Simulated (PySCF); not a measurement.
# How methods differ on the ionisation energy of Hs⁶⁸⁺

Hs⁶⁸⁺ [Kr] 4d4 (5D) → Hs⁶⁹⁺ [Kr] 4d3 (4F), as a difference of total energies. Computed with PySCF 2.14 in an even-tempered Gaussian basis (17 s from 12 bohr⁻², ratio 2.5; 14 p from 16 bohr⁻², ratio 2.5; 8 d from 16 bohr⁻², ratio 2.5; 4 f from 66 bohr⁻², ratio 2.7; 3 g from 99 bohr⁻², ratio 2.7), with scalar relativity by spin-free X2C-1e. Correlated levels: outer shells: [Ar] 3d10 frozen; virtual orbitals above 40 to 60 times the deepest correlated orbital energy dropped. The calculations carry no spin-orbit coupling.

```csv
method,ionisation energy (eV)
UHF,4954.1
LDA,4955.1
PBE,4955.0
PBE0,4955.3
r2SCAN,4954.9
BHandHLYP,4955.2
B3LYP,4955.2
MP2 (outer shells),4954.1
SCS-MP2 (outer shells),4953.9
```

Spin-orbit coupling is strong in these open shells (close to jj coupling). The scalar numbers leave it out and a first-order estimate fails, so it can dominate the gap to the real levels.

Breit and QED terms and the two-electron picture change are absent.

For comparison: 5020 ± 50 eV (theoretical estimate listed by NIST; NIST Atomic Spectra Database, ionization energies).
